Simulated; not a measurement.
Relaxation path of C2H11NSi2 (intended: SMILES NCC[SiH2][SiH3]) (H10 moved onto N1). Level of theory: PBE/def2-TZVP, restricted.

SMILES: C([SiH2][SiH3])CN
```xyz
16

N     -1.9468    -0.1942     0.8738
C     -1.1574     0.9260     0.3686
C     -0.6555     0.6456    -1.0501
Si     0.5506    -0.7936    -1.1090
Si     2.4047    -0.2975     0.0352
H     -2.2072     0.0212     1.8633
H     -2.8412    -0.2347     0.3328
H     -1.7815     1.8473     0.3573
H     -0.2939     1.1097     1.0443
H     -1.1986    -0.9581     0.9141
H     -0.1373     1.5471    -1.4394
H     -0.0767    -1.9943    -0.5373
H      0.9125    -1.0584    -2.5091
H      3.3570    -1.4128    -0.0699
H      3.0080     0.9217    -0.5226
H      2.0633    -0.0751     1.4479
```
Charge 0, spin multiplicity 1.

Energy above the end point at the optimiser's evaluations (trial steps that it rejected included):

```
evaluation | kcal/mol
        1 | ############################## 65.41
        8 | ###### 13.65
       16 | # 2.45
       23 | # 2.18
       30 |  1.00
       38 |  0.17
       45 |  0.10
       53 |  0.01
       60 |  0.00
       67 |  0.00
       75 |  0.00
       82 |  0.00
```

Distances along the way (Å):

```
evaluation  N1–H9  N1–C2  C3–H10  N1–H10
----------  -----  -----  ------  ------
1            2.11   1.46    2.59    1.07
17           3.13   3.38    4.03    1.02
33           2.52   3.54    4.81    1.03
49           2.49   3.58    4.51    1.02
65           2.48   3.58    4.48    1.02
82           2.48   3.58    4.47    1.02
```

Outcome: it ends as a complex of C2H8Si2 + H3N (closest contact N1···H9 2.5 Å), SMILES C=C[SiH2][SiH3].N; minimum of the loosely bound pieces (C1). On the way the run lingered on a plateau 2.40 kcal/mol above its end. Distances between the pieces and their soft modes are only loosely converged. Another start of this set ends 18.9 kcal/mol lower at this level ([SiH3]CCN[SiH3]; C1).
